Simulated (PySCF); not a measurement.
**Ionisation energy along the 17-electron series**

Calculated with PySCF 2.14 and a two-component X2C-1e Hamiltonian (Gaussian nucleus, no Breit or QED terms), each ion in its own even-tempered basis scaled to its charge; GMP2 freezes 1s2 and drops the highest virtual spinors. Values in eV. NIST values: (m) measured, (s) semi-empirical, (t) theoretical.

```tsv
ion	configuration	GHF (spin-free)	GMP2 (spin-free)	GHF (screened spin-orbit)	GMP2 (screened spin-orbit)	NIST
Fr⁷⁰⁺	[Ne] 3s2 3p5	8860.4	8861.7	8648.7	8649.9	8640 ± 60 (t)
Ac⁷²⁺	[Ne] 3s2 3p5	9365.9	9367.3	9130.8	9132.1	9120 ± 70 (t)
```

(1) Fill in the row of Ra⁷¹⁺.

## Answers

(1) configuration: [Ne] 3s2 3p5; GHF (spin-free): 9111.2; GMP2 (spin-free): 9112.5; GHF (screened spin-orbit): 8888.0; GMP2 (screened spin-orbit): 8889.2; NIST: 8880 ± 60 (t).
